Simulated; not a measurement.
A set of 12 reactions (ligand exchange), with CCSD(T)/CBS values in kJ/mol:

```tsv
reaction	ΔE
`BN(C)[SiH3]` + `OC[SiH2]Cl` → `BOC[SiH2]Cl` + `CN[SiH3]`	1.2
`[GeH3][SbH2]` + `F[SiH](F)S` → `F[SiH](F)[S][GeH3]` + `[SbH3]`	-1.9
`CC(C)([SiH3])S` + `N=C=C(O)F` → `OC(F)=C=N[SiH3]` + `CC(C)S`	-61.6
`C[SiH]([SiH3])[AsH2]` + `[NH2][GaH][OH]` → `[NH2][GaH][O][SiH3]` + `C[SiH2][AsH2]`	-98.2
`Cl[SiH2]BBr` + `[OH][SnH3]` → `Cl[SiH2][O][SnH3]` + `BBr`	-148.6
`S[SiH2]Cl` + H₂Se → `S[SiH2][SeH]` + HCl	33.5
`FB1CO1` + `C[SeH]` → `C[Se]B1CO1` + H–F	47.9
`C[O][Ge]([F])([Cl])[SeH]` + H₂Se → `[SeH][SeH]` + `C[O][GeH]([F])[Cl]`	66.7
`CO[Si@@H](N)[Si@H](N)F` + `[NH2][GeH2][OH]` → `[NH2][GeH2][O][SiH](N)F` + `CO[SiH2]N`	-162.3
`[NH2][AlH][SiH]([SiH3])Cl` + `C=N` → `C=N[SiH]([SiH3])Cl` + `[NH2][AlH2]`	-39.4
`NB(O)O[SiH3]` + NH₃ → `NB(N)O` + `O[SiH3]`	44.2
`N[SiH](N)O[SiH3]` + `BNC` → `BN(C)[SiH3]` + `N[SiH](N)O`	69.0
```

Calculated with an electronic-structure code (gas phase, PBE0-D4/def2-TZVP geometries, no zero-point term in ΔE). CCSD(T)/CBS adds triple-zeta CCSD(T) − MP2 to the extrapolated MP2 energy (def2 sets, frozen cores). This one scheme is used for every species. DFT in def2-TZVPP. B3LYP here is the variant with VWN-RPA as its local correlation; programs differ in this. Elements past krypton have def2 core potentials. For As, Br, Ga, Ge, Sb, Se, Sn outer-core shells are correlated without core-valence functions, which leaves a few kJ/mol of doubt a bond. Scalar relativity is left out up to krypton. One conformer a species, not always the lowest.

Task: Give the mean, mean absolute and largest difference (level minus CCSD(T)/CBS, kJ/mol) for: PBE-D4, PBE0-D4, B3LYP-D4, ωB97M-V, B2PLYP, r2SCAN, B3LYP, HF/def2-TZVPP, MP2/def2-TZVPP, CCSD/def2-TZVPP, CCSD(T)/def2-TZVPP, HF/def2-QZVPP, SCS-MP2/def2-QZVPP, CCSD/CBS(def2). (An estimate is asked.)

Result: Computed: 
```json
{"level": "PBE-D4", "mean": "7.2", "mean absolute": "10.0", "largest": "29.4"}
{"level": "PBE0-D4", "mean": "4.5", "mean absolute": "6.2", "largest": "17.6"}
{"level": "B3LYP-D4", "mean": "0.5", "mean absolute": "4.2", "largest": "12.7"}
{"level": "ωB97M-V", "mean": "-0.4", "mean absolute": "3.7", "largest": "13.0"}
{"level": "B2PLYP", "mean": "-1.6", "mean absolute": "5.5", "largest": "13.9"}
{"level": "r2SCAN", "mean": "1.6", "mean absolute": "3.5", "largest": "10.1"}
{"level": "B3LYP", "mean": "-0.2", "mean absolute": "8.1", "largest": "21.7"}
{"level": "HF/def2-TZVPP", "mean": "-7.9", "mean absolute": "19.3", "largest": "35.7"}
{"level": "MP2/def2-TZVPP", "mean": "-3.2", "mean absolute": "4.5", "largest": "-9.8"}
{"level": "CCSD/def2-TZVPP", "mean": "-0.9", "mean absolute": "3.7", "largest": "8.9"}
{"level": "CCSD(T)/def2-TZVPP", "mean": "0.0", "mean absolute": "1.9", "largest": "-4.4"}
{"level": "HF/def2-QZVPP", "mean": "-8.5", "mean absolute": "20.6", "largest": "-37.4"}
{"level": "SCS-MP2/def2-QZVPP", "mean": "-4.2", "mean absolute": "5.7", "largest": "-13.3"}
{"level": "CCSD/CBS(def2)", "mean": "-0.9", "mean absolute": "2.5", "largest": "5.0"}
```

The largest T1 diagnostic in the set is 0.014, for `N=C=C(O)F` (customary mark 0.02).

CCSD(T)/CBS is a level of theory with its own doubt, and the functionals carry their triple-zeta basis error, so these figures describe this set and don't rank the functionals.

Wall times of runs on species here (2 to 16 atoms): PBE-D4/def2-TZVPP single point (46 runs), 0.2 to 5.5 s each on 2 to 4 threads, plus one NVIDIA H100 GPU for 5 of the runs; B3LYP-D4/def2-TZVPP single point (46 runs), 0.25 to 8 s each on 2 to 4 threads, plus one NVIDIA H100 GPU for 5 of the runs; wB97M-V/def2-TZVPP single point (46 runs), 0.55 to 21 s each on 2 to 4 threads, plus one NVIDIA H100 GPU for 5 of the runs; CCSD(T)/def2-QZVPP single point (10 runs), 0.75 s to 1.9 min each on 2 to 4 threads, plus one NVIDIA H100 GPU for one of the runs; PBE0-D4/def2-TZVP relaxation (45 runs), 0.65 s to 2.3 min each on 2 to 4 threads, plus one NVIDIA H100 GPU for 6 of the runs; PBE0-D4/def2-TZVP vibrational analysis (33 runs), 1.2 s to 3.8 min each on 2 to 4 threads, plus one NVIDIA H100 GPU for one of the runs. They ran on various AMD EPYC, Arm Neoverse and Intel Xeon processors (where recorded). Some hosts and some GPUs were shared, and the program was a development build.
